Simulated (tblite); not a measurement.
Compound: C10H9F3.
SMILES with atom numbers: `[CH:1]#[C:2][C@@:3]12[CH2:4][CH2:5][C@@H:6]([CH:7]=[C:8]1[C:9]([F:10])([F:11])[F:12])[CH2:13]2` (hydrogens: H14 on C1; H15, H16 on C4; H17, H18 on C5; H19 on C6; H20 on C7; H21, H22 on C13)

Computed with GFN2-xTB (tblite), gas phase: L-BFGS steps from a force-field or distance-geometry start until the largest atomic force falls under 0.01 eV/Å.

Step 2: E = -1092.1006 eV
```
atom  x, y, z in Å  |  force x, y, z in eV/Å
C1      1.1973    2.9613   -0.3543    0.731   1.446  -0.162
C2      0.6612    1.9095   -0.2515   -0.657  -1.505   0.079
C3      0.0042    0.6322   -0.0945   -0.077  -0.098   0.077
C4     -0.7608    0.0938   -1.3485    0.158   0.135  -0.107
C5     -1.7096   -0.9615   -0.7646    0.041   0.018   0.358
C6     -1.3785   -0.9218    0.7620    0.010   0.032  -0.120
C7      0.0267   -1.4536    0.9202   -0.147   0.267  -0.184
C8      0.8511   -0.5365    0.4172   -0.117   0.242  -0.222
C9      2.3310   -0.5852    0.2550   -0.255   0.010  -0.009
F10     2.8400   -1.7762    0.6083    0.078  -0.015   0.006
F11     2.9649    0.3394    1.0015    0.019  -0.067  -0.073
F12     2.7014   -0.3710   -1.0223    0.071   0.004   0.071
C13    -1.1239    0.5750    0.9557    0.111   0.016   0.119
H14     1.6704    3.8995   -0.4544   -0.102  -0.222   0.025
H15    -1.3201    0.9085   -1.8229    0.182  -0.093   0.134
H16    -0.0827   -0.3283   -2.0934    0.030   0.101   0.127
H17    -2.7487   -0.6732   -0.9324    0.043  -0.091   0.111
H18    -1.5519   -1.9490   -1.1952    0.021  -0.003   0.076
H19    -2.1301   -1.3606    1.4143    0.027  -0.111  -0.115
H20     0.2875   -2.4070    1.3315    0.008  -0.143  -0.009
H21    -1.9660    1.2066    0.7057   -0.173   0.084  -0.072
H22    -0.7739    0.8174    1.9619   -0.002  -0.008  -0.108
```

Step 3: E = -1092.1117 eV
```
atom  x, y, z in Å  |  force x, y, z in eV/Å
C1      1.2014    2.9696   -0.3555   -0.416  -0.811   0.063
C2      0.6600    1.9008   -0.2522    0.325   0.542  -0.114
C3     -0.0004    0.6349   -0.0923    0.002  -0.282  -0.019
C4     -0.7605    0.0926   -1.3483    0.155   0.140  -0.035
C5     -1.7078   -0.9602   -0.7620    0.011  -0.021   0.291
C6     -1.3754   -0.9204    0.7628   -0.172  -0.018  -0.079
C7      0.0225   -1.4560    0.9194    0.255   0.704  -0.394
C8      0.8509   -0.5311    0.4107   -0.497  -0.243   0.116
C9      2.3255   -0.5861    0.2556   -0.050   0.045  -0.059
F10     2.8417   -1.7745    0.6076    0.007  -0.046   0.026
F11     2.9655    0.3370    0.9988   -0.002  -0.022  -0.013
F12     2.7028   -0.3711   -1.0187    0.065   0.008  -0.024
C13    -1.1238    0.5765    0.9565    0.005  -0.012   0.064
H14     1.6682    3.8951   -0.4539    0.142   0.244  -0.029
H15    -1.3157    0.9066   -1.8197    0.101  -0.016   0.070
H16    -0.0817   -0.3263   -2.0919    0.065   0.069   0.106
H17    -2.7472   -0.6755   -0.9301    0.026  -0.065   0.114
H18    -1.5519   -1.9474   -1.1929    0.035  -0.025   0.074
H19    -2.1297   -1.3630    1.4117    0.049  -0.077  -0.121
H20     0.2866   -2.4060    1.3299    0.025  -0.212   0.011
H21    -1.9673    1.2071    0.7046   -0.158   0.067  -0.050
H22    -0.7739    0.8167    1.9590    0.028   0.032   0.002
```

Q: Estimate the geometry and energy of step 4. (The exact step hangs on the optimiser's Hessian estimate; all steps are aligned on step 3, rigid shifts and turns removed.)

A: E = -1092.1222 eV, largest force 0.331 eV/Å
```
atom  x, y, z in Å  |  force x, y, z in eV/Å
C1      1.1999    2.9668   -0.3554   -0.151  -0.294   0.012
C2      0.6605    1.9007   -0.2529    0.126   0.123  -0.060
C3     -0.0002    0.6305   -0.0923   -0.001   0.015  -0.055
C4     -0.7581    0.0951   -1.3494    0.046  -0.004   0.112
C5     -1.7077   -0.9605   -0.7573    0.031  -0.004   0.065
C6     -1.3775   -0.9206    0.7609   -0.089   0.047   0.008
C7      0.0242   -1.4480    0.9151   -0.033  -0.157   0.024
C8      0.8462   -0.5321    0.4112    0.044   0.103  -0.114
C9      2.3243   -0.5854    0.2549   -0.040   0.002  -0.034
F10     2.8419   -1.7754    0.6080   -0.032   0.014   0.004
F11     2.9655    0.3368    0.9988   -0.034  -0.038  -0.027
F12     2.7036   -0.3710   -1.0192    0.036   0.002   0.007
C13    -1.1231    0.5762    0.9578   -0.135   0.047  -0.034
H14     1.6695    3.8973   -0.4541    0.039   0.046  -0.009
H15    -1.3144    0.9062   -1.8188    0.072   0.036   0.041
H16    -0.0811   -0.3254   -2.0903    0.102   0.041   0.053
H17    -2.7470   -0.6762   -0.9288    0.030  -0.061   0.113
H18    -1.5514   -1.9480   -1.1922    0.029   0.019   0.103
H19    -2.1291   -1.3640    1.4104    0.033  -0.095  -0.096
H20     0.2871   -2.4090    1.3302   -0.049   0.111  -0.126
H21    -1.9697    1.2082    0.7038   -0.060   0.012  -0.019
H22    -0.7737    0.8171    1.9589    0.037   0.034   0.032
```

The energy changes by -0.0106 eV. The first-order estimate −F·Δx gives -0.0206 eV and the mean of the old and new forces, exact on a quadratic surface, -0.0105 eV. The step makes an angle of 35° with the force vector and moves no atom by more than 0.009 Å.

What follows is the cost of the whole relaxation. On AMD EPYC 9R45, 2 threads, shared host with 96 logical CPUs at a one-minute load of 62, this took 0.23 s wall, 0.45 s CPU.
